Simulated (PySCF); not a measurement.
PySCF job for C2H6BClFN, SMILES B(N(C)C)(Cl)F, r2SCAN/def2-TZVP. The structure is a stationary point at B3LYP-D3(BJ)/def2-SVP. Other conformers were not sampled.

```python
import numpy as np
from pyscf import gto, scf, dft, lo
from pyscf.data import radii
from pyscf.prop.polarizability import rks as pol

mol = gto.M(
    atom='''
    B    -0.46294525    0.32010505    0.00000000
    F    -1.79725943    0.38434430    0.00000000
    Cl    0.41603107    1.87114100   -0.00000000
    N     0.18736909   -0.91598829   -0.00000000
    C    -0.56679981   -2.15993036   -0.00000000
    C     1.62704316   -1.09437212    0.00000000
    H    -0.32494506   -2.76616495   -0.89160875
    H    -0.32494507   -2.76616494    0.89160876
    H    -1.64380074   -1.95432823    0.00000000
    H     1.95211137   -1.66093867    0.89133316
    H     1.95211137   -1.66093867   -0.89133317
    H     2.13395721   -0.12275248   -0.00000000
    ''',
    basis='def2-TZVP',
    charge=0,
    spin=0,
    symmetry=True,
    max_memory=1600,
    verbose=4,
)
mf = dft.RKS(mol, xc='r2scan').density_fit(auxbasis='def2-universal-jkfit')
mf.grids.level = 4
mf.conv_tol = 1e-10
mf.max_cycle = 100
mf.kernel()
mf.analyze()

dm = mf.make_rdm1()
dma, dmb = (dm[0], dm[1]) if dm.ndim == 3 else (dm / 2, dm / 2)
S, Zs, sl = mol.intor('int1e_ovlp'), mol.atom_charges(), mol.aoslice_by_atom()[:, 2:]
def atom_sum(d, blocks=sl):
    return np.array([d[p0:p1].sum() for p0, p1 in blocks])
pop = {'Mulliken': (atom_sum(np.diag(dma @ S)), atom_sum(np.diag(dmb @ S)))}
for name, c in (('lowdin', lo.orth_ao(mol, 'lowdin', pre_orth_ao=None)), ('meta_lowdin', lo.orth_ao(mol, 'meta_lowdin'))):
    c = S @ c
    pop[name] = (atom_sum(np.diag(c.T @ dma @ c)), atom_sum(np.diag(c.T @ dmb @ c)))
orbo = mf.mo_coeff[:, mf.mo_occ > 0]
c = S @ lo.vec_lowdin(lo.iao.iao(mol, orbo), S)
ref = lo.iao.reference_mol(mol).aoslice_by_atom()[:, 2:]
pop['IAO'] = (atom_sum(np.diag(c.T @ dma @ c), ref), atom_sum(np.diag(c.T @ dmb @ c), ref))
for name, (a, b) in pop.items():
    print(name, 'charges', (Zs - a - b).round(4), 'spin', (a - b).round(4))
PS, RS = (dma + dmb) @ S, (dma - dmb) @ S
mayer = np.array([[(PS[a:b, c:d] * PS[c:d, a:b].T + RS[a:b, c:d] * RS[c:d, a:b].T).sum() for c, d in sl] for a, b in sl])
c = S @ lo.orth_ao(mol, 'lowdin', pre_orth_ao=None)
wa, wb = c.T @ dma @ c, c.T @ dmb @ c
wiberg = np.array([[2 * (wa[a:b, e:f]**2 + wb[a:b, e:f]**2).sum() for e, f in sl] for a, b in sl])
for i in range(mol.natm):
    for j in range(i):
        if max(mayer[i, j], wiberg[i, j]) > 0.1:
            print(f'bond order {mol.atom_symbol(j)}{j + 1}-{mol.atom_symbol(i)}{i + 1}: Mayer {mayer[i, j]:.3f}, Wiberg (Lowdin) {wiberg[i, j]:.3f}')
# multipoles about the centre of nuclear charge
Zn = np.array([gto.charge(mol.atom_pure_symbol(i)) for i in range(mol.natm)])
O = Zn @ mol.atom_coords() / Zn.sum()
R = mol.atom_coords() - O
with mol.with_common_orig(O):
    r, rr = mol.intor('int1e_r'), mol.intor('int1e_rr').reshape(3, 3, mol.nao, mol.nao)
dip = (Zs @ R - np.einsum('xij,ij->x', r, dma + dmb)) * 2.541746473
q2 = np.einsum('a,ax,ay->xy', Zs, R, R) - np.einsum('xyij,ij->xy', rr, dma + dmb)
quad = (1.5 * q2 - 0.5 * np.trace(q2) * np.eye(3)) * 1.3450342
print('dipole / D', dip.round(4), 'traceless quadrupole (Buckingham) / D A', quad.round(4))
# charges fitted to the electrostatic potential on shells of 1.4 to 2.0 van der Waals radii
rv = radii.VDW[Zn]
leb = dft.LebedevGrid.MakeAngularGrid(50)[:, :3]
pts = np.vstack([p for s in (1.4, 1.6, 1.8, 2.0) for i in range(mol.natm) for p in [mol.atom_coord(i) + s * rv[i] * leb]
                 for p in [p[(np.linalg.norm(p[:, None] - mol.atom_coords(), axis=2) >= s * rv - 1e-6).all(1)]]])
A = 1 / np.linalg.norm(pts[:, None] - mol.atom_coords(), axis=2)
V = A @ Zs - np.hstack([np.einsum('gij,ij->g', mol.intor('int1e_grids', grids=p), dma + dmb) for p in np.array_split(pts, 40)])
n = mol.natm
esp = np.linalg.solve(np.block([[A.T @ A, np.ones((n, 1))], [np.ones((1, n)), np.zeros((1, 1))]]), np.r_[A.T @ V, mol.charge])[:n]
print('ESP charges', esp.round(4))
p = pol.Polarizability(mf)
p.max_cycle_cphf = 60
try:
    alpha = p.polarizability()
except RuntimeError as err:
    print('polarisability failed:', err)
```

Output:

```
PySCF version 2.14.0

[INPUT] verbose = 4
[INPUT] num. atoms = 12
[INPUT] num. electrons = 56
[INPUT] charge = 0
[INPUT] spin (= nelec alpha-beta = 2S) = 0
[INPUT] symmetry True subgroup None
[INPUT] Mole.unit = angstrom
[INPUT] Symbol           X                Y                Z      unit          X                Y                Z       unit  Magmom
[INPUT]  1 B     -0.462945250000   0.320105050000   0.000000000000 AA   -0.874839733168   0.604910875590   0.000000000000 Bohr   0.0
[INPUT]  2 F     -1.797259430000   0.384344300000   0.000000000000 AA   -3.396328097492   0.726305464538   0.000000000000 Bohr   0.0
[INPUT]  3 Cl     0.416031070000   1.871141000000   0.000000000000 AA    0.786184781610   3.535944030445   0.000000000000 Bohr   0.0
[INPUT]  4 N      0.187369090000  -0.915988290000   0.000000000000 AA    0.354076264309  -1.730967001409   0.000000000000 Bohr   0.0
[INPUT]  5 C     -0.566799810000  -2.159930360000   0.000000000000 AA   -1.071096408356  -4.081676828533   0.000000000000 Bohr   0.0
[INPUT]  6 C      1.627043160000  -1.094372120000   0.000000000000 AA    3.074665965247  -2.068063585160   0.000000000000 Bohr   0.0
[INPUT]  7 H     -0.324945060000  -2.766164950000  -0.891608750000 AA   -0.614057168930  -5.227294170871  -1.684896347766 Bohr   0.0
[INPUT]  8 H     -0.324945070000  -2.766164940000   0.891608760000 AA   -0.614057187828  -5.227294151974   1.684896366663 Bohr   0.0
[INPUT]  9 H     -1.643800740000  -1.954328230000   0.000000000000 AA   -3.106333201957  -3.693145112206   0.000000000000 Bohr   0.0
[INPUT] 10 H      1.952111370000  -1.660938670000   0.891333160000 AA    3.688955853949  -3.138719195999   1.684375558143 Bohr   0.0
[INPUT] 11 H      1.952111370000  -1.660938670000  -0.891333170000 AA    3.688955853949  -3.138719195999  -1.684375577040 Bohr   0.0
[INPUT] 12 H      2.133957210000  -0.122752480000   0.000000000000 AA    4.032594688441  -0.231968568311   0.000000000000 Bohr   0.0

nuclear repulsion = 286.760335082619
point group symmetry = Cs
symmetry origin: [-4.04941304e-09  3.37451089e-09  0.00000000e+00]
symmetry axis x: [ 1.00000000e+00  4.82002379e-11 -5.02549332e-10]
symmetry axis y: [ 4.8200238e-11 -1.0000000e+00  1.7243055e-11]
symmetry axis z: [-5.02549332e-10 -1.72425718e-11 -1.00000000e+00]
num. orbitals of irrep A' = 152
num. orbitals of irrep A" = 76
number of shells = 92
number of NR pGTOs = 341
number of NR cGTOs = 228
basis = def2-TZVP
ecp = {}


[settings echo left out]
init E= -719.925155476467
HOMO (A") = -0.29131089593321  LUMO (A") = -0.0394899816990488  gap/eV = 6.85240
cycle= 1 E= -719.504555141898  delta_E= 0.421  |g|= 0.559  |ddm|= 2.57
HOMO (A") = -0.185523569053556  LUMO (A") = 0.0418600491584531  gap/eV = 6.18742
cycle= 2 E= -719.434831182147  delta_E= 0.0697  |g|= 0.883  |ddm|= 0.815
HOMO (A") = -0.229091444233534  LUMO (A") = 0.0162901944249754  gap/eV = 6.67717
cycle= 3 E= -719.559484628325  delta_E= -0.125  |g|= 0.101  |ddm|= 0.471
HOMO (A") = -0.23621578340936  LUMO (A") = 0.00944596930918173  gap/eV = 6.68480
cycle= 4 E= -719.561433534529  delta_E= -0.00195  |g|= 0.0317  |ddm|= 0.0933
HOMO (A") = -0.234169688090695  LUMO (A") = 0.0102751602205817  gap/eV = 6.65168
cycle= 5 E= -719.56159181969  delta_E= -0.000158  |g|= 0.012  |ddm|= 0.0246
HOMO (A") = -0.235236927180427  LUMO (A") = 0.010520971875108  gap/eV = 6.68741
cycle= 6 E= -719.561622512259  delta_E= -3.07e-05  |g|= 0.00487  |ddm|= 0.0104
HOMO (A") = -0.234857396674137  LUMO (A") = 0.0105382987655478  gap/eV = 6.67756
cycle= 7 E= -719.561626847885  delta_E= -4.34e-06  |g|= 0.00134  |ddm|= 0.0031
HOMO (A") = -0.234973267450339  LUMO (A") = 0.0104292691378305  gap/eV = 6.67774
cycle= 8 E= -719.561627210413  delta_E= -3.63e-07  |g|= 0.000257  |ddm|= 0.000969
HOMO (A") = -0.234948841684519  LUMO (A") = 0.0104618607334555  gap/eV = 6.67797
cycle= 9 E= -719.561627224879  delta_E= -1.45e-08  |g|= 8.66e-05  |ddm|= 0.000272
HOMO (A") = -0.234955016931146  LUMO (A") = 0.0104545656800195  gap/eV = 6.67793
cycle= 10 E= -719.561627226676  delta_E= -1.8e-09  |g|= 2.53e-05  |ddm|= 7.64e-05
HOMO (A") = -0.23495491539035  LUMO (A") = 0.0104545882998863  gap/eV = 6.67793
cycle= 11 E= -719.561627226845  delta_E= -1.69e-10  |g|= 4.75e-06  |ddm|= 2.49e-05
HOMO (A") = -0.234954818535503  LUMO (A") = 0.0104545987896447  gap/eV = 6.67793
cycle= 12 E= -719.56162722685  delta_E= -4.77e-12  |g|= 1.31e-06  |ddm|= 4.17e-06
HOMO (A") = -0.23495492782002  LUMO (A") = 0.0104545877496527  gap/eV = 6.67793
Extra cycle  E= -719.56162722685  delta_E= -2.27e-13  |g|= 1.71e-06  |ddm|= 2.23e-06
converged SCF energy = -719.56162722685
**** SCF Summaries ****
Total Energy =                        -719.561627226850078
Nuclear Repulsion Energy =             286.760335082619406
One-electron Energy =                -1559.265399871437921
Two-electron Energy =                  552.943437561968381
Two-electron Coulomb Energy =          615.686925072012855
DFT Exchange-Correlation Energy =      -62.743487510044510
[...]
pop of  2 Cl 1s           1.99999
pop of  2 Cl 2s           1.99978
pop of  2 Cl 3s           1.81660
pop of  2 Cl 4s           0.00325
pop of  2 Cl 5s           0.00017
pop of  2 Cl 2px          1.99994
pop of  2 Cl 2py          1.99993
pop of  2 Cl 2pz          1.99994
pop of  2 Cl 3px          1.82725
pop of  2 Cl 3py          1.58450
pop of  2 Cl 3pz          1.87954
pop of  2 Cl 4px          0.00294
pop of  2 Cl 4py          0.00285
pop of  2 Cl 4pz          0.00127
pop of  2 Cl 5px          0.00014
pop of  2 Cl 5py          0.00015
pop of  2 Cl 5pz          0.00015
pop of  2 Cl 6px          0.00016
pop of  2 Cl 6py          0.00009
pop of  2 Cl 6pz          0.00006
pop of  2 Cl 3dxy         0.00628
pop of  2 Cl 3dyz         0.00266
pop of  2 Cl 3dz^2        0.00255
pop of  2 Cl 3dxz         0.00055
pop of  2 Cl 3dx2-y2      0.00367
pop of  2 Cl 4dxy         0.00011
pop of  2 Cl 4dyz         0.00013
pop of  2 Cl 4dz^2        0.00004
pop of  2 Cl 4dxz         0.00008
pop of  2 Cl 4dx2-y2      0.00031
pop of  2 Cl 4f-3         0.00017
pop of  2 Cl 4f-2         0.00011
pop of  2 Cl 4f-1         0.00019
pop of  2 Cl 4f+0         0.00008
pop of  2 Cl 4f+1         0.00006
pop of  2 Cl 4f+2         0.00006
pop of  2 Cl 4f+3         0.00049
pop of  3 N 1s            1.99993
pop of  3 N 2s            1.20873
pop of  3 N 3s            0.00211
pop of  3 N 4s            0.00055
pop of  3 N 5s            0.00002
pop of  3 N 2px           1.15288
pop of  3 N 2py           1.22505
pop of  3 N 2pz           1.57326
pop of  3 N 3px           0.00192
pop of  3 N 3py           0.00143
pop of  3 N 3pz           0.00714
pop of  3 N 4px           0.00039
pop of  3 N 4py           0.00031
pop of  3 N 4pz           0.00032
pop of  3 N 3dxy          0.00081
pop of  3 N 3dyz          0.00049
pop of  3 N 3dz^2         0.00219
pop of  3 N 3dxz          0.00028
pop of  3 N 3dx2-y2       0.00076
pop of  3 N 4dxy          0.00021
pop of  3 N 4dyz          0.00006
pop of  3 N 4dz^2         0.00026
pop of  3 N 4dxz          0.00010
pop of  3 N 4dx2-y2       0.00022
pop of  3 N 4f-3          0.00005
pop of  3 N 4f-2          0.00002
pop of  3 N 4f-1          0.00040
pop of  3 N 4f+0          0.00036
pop of  3 N 4f+1          0.00033
pop of  3 N 4f+2          0.00002
pop of  3 N 4f+3          0.00077
pop of  4 C 1s            1.99991
pop of  4 C 2s            1.03683
pop of  4 C 3s            0.00247
pop of  4 C 4s            0.00099
pop of  4 C 5s            0.00005
pop of  4 C 2px           1.08792
pop of  4 C 2py           0.94930
pop of  4 C 2pz           1.13720
pop of  4 C 3px           0.00275
pop of  4 C 3py           0.00409
pop of  4 C 3pz           0.00238
pop of  4 C 4px           0.00034
pop of  4 C 4py           0.00046
pop of  4 C 4pz           0.00037
pop of  4 C 3dxy          0.00126
pop of  4 C 3dyz          0.00238
pop of  4 C 3dz^2         0.00124
pop of  4 C 3dxz          0.00096
pop of  4 C 3dx2-y2       0.00090
pop of  4 C 4dxy          0.00015
pop of  4 C 4dyz          0.00014
pop of  4 C 4dz^2         0.00012
pop of  4 C 4dxz          0.00005
pop of  4 C 4dx2-y2       0.00042
pop of  4 C 4f-3          0.00010
pop of  4 C 4f-2          0.00002
pop of  4 C 4f-1          0.00108
pop of  4 C 4f+0          0.00001
pop of  4 C 4f+1          0.00026
pop of  4 C 4f+2          0.00006
pop of  4 C 4f+3          0.00058
pop of  5 C 1s            1.99991
pop of  5 C 2s            1.03599
pop of  5 C 3s            0.00250
pop of  5 C 4s            0.00102
pop of  5 C 5s            0.00005
pop of  5 C 2px           0.88632
pop of  5 C 2py           1.15213
pop of  5 C 2pz           1.13563
pop of  5 C 3px           0.00445
pop of  5 C 3py           0.00236
pop of  5 C 3pz           0.00256
pop of  5 C 4px           0.00049
pop of  5 C 4py           0.00029
pop of  5 C 4pz           0.00032
pop of  5 C 3dxy          0.00063
pop of  5 C 3dyz          0.00119
pop of  5 C 3dz^2         0.00122
pop of  5 C 3dxz          0.00219
pop of  5 C 3dx2-y2       0.00154
pop of  5 C 4dxy          0.00044
pop of  5 C 4dyz          0.00012
pop of  5 C 4dz^2         0.00012
pop of  5 C 4dxz          0.00006
pop of  5 C 4dx2-y2       0.00012
pop of  5 C 4f-3          0.00001
pop of  5 C 4f-2          0.00007
pop of  5 C 4f-1          0.00104
pop of  5 C 4f+0          0.00001
pop of  5 C 4f+1          0.00030
pop of  5 C 4f+2          0.00001
pop of  5 C 4f+3          0.00068
pop of  6 H 1s            0.88077
pop of  6 H 2s            0.00412
pop of  6 H 3s            0.00238
pop of  6 H 2px           0.00015
pop of  6 H 2py           0.00029
pop of  6 H 2pz           0.00052
pop of  7 H 1s            0.88077
pop of  7 H 2s            0.00412
pop of  7 H 3s            0.00238
pop of  7 H 2px           0.00015
pop of  7 H 2py           0.00029
pop of  7 H 2pz           0.00052
pop of  8 H 1s            0.85523
pop of  8 H 2s            0.00507
pop of  8 H 3s            0.00257
pop of  8 H 2px           0.00075
pop of  8 H 2py           0.00011
pop of  8 H 2pz           0.00010
pop of  9 H 1s            0.88174
pop of  9 H 2s            0.00412
pop of  9 H 3s            0.00238
pop of  9 H 2px           0.00019
pop of  9 H 2py           0.00025
pop of  9 H 2pz           0.00052
pop of  10 H 1s           0.88174
pop of  10 H 2s           0.00412
pop of  10 H 3s           0.00238
pop of  10 H 2px          0.00019
pop of  10 H 2py          0.00025
pop of  10 H 2pz          0.00052
pop of  11 H 1s           0.85589
pop of  11 H 2s           0.00483
pop of  11 H 3s           0.00251
pop of  11 H 2px          0.00031
pop of  11 H 2py          0.00058
pop of  11 H 2pz          0.00009
 [note: PySCF takes these on meta-Lowdin orbitals]
 ** Mulliken atomic charges  **
charge of    0B =      0.37519
charge of    1F =     -0.30618
charge of    2Cl =     -0.13623
charge of    3N =     -0.18134
charge of    4C =     -0.23477
charge of    5C =     -0.23376
charge of    6H =      0.11177
charge of    7H =      0.11177
charge of    8H =      0.13617
charge of    9H =      0.11080
charge of   10H =      0.11080
charge of   11H =      0.13578
Dipole moment(X, Y, Z, Debye):  1.14354, -2.68732, -0.00000
Mulliken charges [ 0.3266 -0.2756 -0.2024 -0.0547 -0.2568 -0.2553  0.1111  0.1111  0.1417
  0.1098  0.1098  0.1347] spin [0. 0. 0. 0. 0. 0. 0. 0. 0. 0. 0. 0.]
lowdin charges [-1.2084  0.3109  0.5188  0.1927 -0.2628 -0.2736  0.1162  0.1162  0.133
  0.1158  0.1158  0.1254] spin [0. 0. 0. 0. 0. 0. 0. 0. 0. 0. 0. 0.]
meta_lowdin charges [ 0.3752 -0.3062 -0.1362 -0.1813 -0.2348 -0.2338  0.1118  0.1118  0.1362
  0.1108  0.1108  0.1358] spin [0. 0. 0. 0. 0. 0. 0. 0. 0. 0. 0. 0.]
IAO charges [ 0.4488 -0.33   -0.1318 -0.2643 -0.3064 -0.3048  0.1401  0.1401  0.1656
  0.139   0.139   0.1645] spin [0. 0. 0. 0. 0. 0. 0. 0. 0. 0. 0. 0.]
bond order B1-F2: Mayer 1.132, Wiberg (Lowdin) 2.029
bond order B1-Cl3: Mayer 1.176, Wiberg (Lowdin) 2.036
bond order B1-N4: Mayer 1.412, Wiberg (Lowdin) 1.634
bond order F2-N4: Mayer 0.008, Wiberg (Lowdin) 0.101
bond order Cl3-N4: Mayer 0.010, Wiberg (Lowdin) 0.111
bond order B1-C5: Mayer 0.029, Wiberg (Lowdin) 0.245
bond order N4-C5: Mayer 0.903, Wiberg (Lowdin) 1.230
bond order B1-C6: Mayer 0.033, Wiberg (Lowdin) 0.236
bond order N4-C6: Mayer 0.921, Wiberg (Lowdin) 1.243
bond order C5-C6: Mayer 0.006, Wiberg (Lowdin) 0.168
bond order C5-H7: Mayer 0.966, Wiberg (Lowdin) 0.914
bond order C5-H8: Mayer 0.966, Wiberg (Lowdin) 0.914
bond order C5-H9: Mayer 0.972, Wiberg (Lowdin) 0.899
bond order C6-H10: Mayer 0.966, Wiberg (Lowdin) 0.914
bond order C6-H11: Mayer 0.966, Wiberg (Lowdin) 0.914
bond order C6-H12: Mayer 0.967, Wiberg (Lowdin) 0.900
dipole / D [ 1.1435 -2.6873 -0.    ] traceless quadrupole (Buckingham) / D A [[-1.1551  0.6121 -0.    ]
 [ 0.6121  1.0556  0.    ]
 [-0.      0.      0.0995]]
ESP charges [ 0.1821 -0.1898 -0.1473  0.1998 -0.4114 -0.531   0.1301  0.1301  0.1547
  0.1607  0.1607  0.1615]
Isotropic polarizability 59.4988892498
Polarizability anisotropy 24.3113841284
```

The calculation finished and met its thresholds.

Cost: roughly 9 core-minutes.
